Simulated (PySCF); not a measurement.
Someone meant to run HF/def2-SVP, IEF-PCM(water) (PySCF) on H2FNSn, singlet, geometry from GFN2-xTB (such geometries of metal compounds can be far from the true shape) (core potentials on Sn).

Here is a job for PySCF.
```python
from pyscf import gto, scf, solvent

mol = gto.M(
    atom='''
Sn   -0.138203    0.016378    0.359955
F     0.873957    1.405231   -0.789126
N    -0.112829   -1.410383   -1.109441
H     0.316598   -1.241247   -2.011035
H    -0.482282   -2.352057   -1.118487
''',
    basis='def2-svp',
    ecp={'Sn': 'def2-svp'},
    charge=0,
    spin=0,
    verbose=4,
)

mf = scf.RHF(mol)
mf = mf.PCM()
mf.with_solvent.method = 'IEFPCM-SMD'
mf.with_solvent.eps = 78.3553
mf.kernel()
```

Output, abridged:

```
[INPUT]  4 H      0.316598000000  -1.241247000000  -2.011035000000 AA    0.598283511585  -2.345616882938  -3.800305376915 Bohr   0.0
[INPUT]  5 H     -0.482282000000  -2.352057000000  -1.118487000000 AA   -0.911380894807  -4.444743559366  -2.113634103886 Bohr   0.0

nuclear repulsion = 120.430533155175
number of shells = 28
number of NR pGTOs = 123
number of NR cGTOs = 64
basis = def2-svp
ecp = {'Sn': 'def2-svp'}

******** <class 'pyscf.solvent._attach_solvent.PCMRHF'> ********
method = PCMRHF
initial guess = minao
damping factor = 0
level_shift factor = 0
DIIS = <class 'pyscf.scf.diis.CDIIS'>
diis_start_cycle = 1
diis_space = 8
diis_damp = 0
SCF conv_tol = 1e-09
SCF conv_tol_grad = None
SCF max_cycles = 50
direct_scf = True
direct_scf_tol = 1e-13
******** <class 'pyscf.solvent.pcm.PCM'> (In testing) ********

WARN: PCM is an experimental feature. It is still in testing.
Features and APIs may be changed in the future.

lebedev_order = 29 (302 grids per sphere)
eps = 78.3553
frozen = False
Set gradient conv threshold to 3.16228e-05
Initial guess from minao.
Traceback (most recent call last):
  File "input.py", line 22, in <module>
  File "<string>", line 2, in kernel
  File "site-packages/pyscf/scf/hf.py", line 2099, in scf
  File "site-packages/pyscf/scf/hf.py", line 132, in kernel
  File "site-packages/pyscf/solvent/_attach_solvent.py", line 88, in get_veff
  File "site-packages/pyscf/solvent/ddcosmo.py", line 764, in kernel
  File "site-packages/pyscf/solvent/pcm.py", line 470, in _get_vind
  File "site-packages/pyscf/solvent/pcm.py", line 445, in build
RuntimeError: Unknown implicit solvent model: IEFPCM-SMD
```

Diagnose this run.

The model's name is misspelt. The program stops before any SCF cycle: `RuntimeError: Unknown implicit solvent model: IEFPCM-SMD`. Mend: 'IEF-PCM'.
```diff
 mf = mf.PCM()
-mf.with_solvent.method = 'IEFPCM-SMD'
+mf.with_solvent.method = 'IEF-PCM'
 mf.with_solvent.eps = 78.3553
```
The mended run converges to -368.32919 Eh.
